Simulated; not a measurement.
Basis sets compared for Al(OMe)3 (C3H9AlO3). Charge 0, multiplicity 1. Geometry PBE0-D4/def2-SVP. The program on 2 threads of AMD EPYC 7R13 on a shared host and a share (18 GiB) of an NVIDIA H100 80GB HBM3; times are rough, and most runs start from earlier orbitals.

```tsv
atom	x (Å)	y (Å)	z (Å)
Al1	0.001	-0.002	-0.001
O2	1.105	-1.227	-0.350
C3	2.478	-1.424	-0.284
H4	3.018	-0.557	0.140
H5	2.895	-1.616	-1.289
H6	2.716	-2.303	0.341
O7	-1.645	-0.248	-0.266
C8	-2.476	-1.257	-0.734
H9	-1.925	-2.169	-1.028
H10	-3.047	-0.915	-1.616
H11	-3.211	-1.546	0.038
O12	0.545	1.470	0.615
C13	-0.003	2.681	1.018
H14	0.431	3.517	0.440
H15	0.217	2.874	2.084
H16	-1.100	2.722	0.892
```

B3LYP takes the VWN-RPA correlation.

Binding counts from free atoms (Al doublet, O triplet, C triplet, H doublet) in the same basis, without a counterpoise term.

```json
{"level": "PBE-D4/def2-SVP", "functions": "147", "energy (Eh)": "-587.0788", "HOMO (eV)": "-6.09", "LUMO (eV)": "-0.85", "binding per atom (eV)": "4.17", "wall time": "1.9 s"}
{"level": "B3LYP-D4/6-31G", "functions": "85", "energy (Eh)": "-587.8479", "HOMO (eV)": "-7.25", "LUMO (eV)": "-0.35", "binding per atom (eV)": "3.87", "wall time": "1.8 s"}
{"level": "PBE0-D4/def2-SVP", "functions": "147", "energy (Eh)": "-587.1268", "HOMO (eV)": "-7.69", "LUMO (eV)": "0.05", "binding per atom (eV)": "4.09", "wall time": "2.8 s"}
```

Problem. Estimate the rows for PBE-D4/def2-TZVP, B3LYP-D4/def2-TZVP, PBE0-D4/def2-TZVP.

Solution. 
```tsv
level	functions	energy (Eh)	HOMO (eV)	LUMO (eV)	binding per atom (eV)	wall time
PBE-D4/def2-TZVP	277	-587.5769	-6.33	-1.10	4.14	1.8 s
B3LYP-D4/def2-TZVP	277	-588.1680	-7.63	-0.50	4.07	2.3 s
PBE0-D4/def2-TZVP	277	-587.6181	-7.87	-0.20	4.06	3.9 s
```
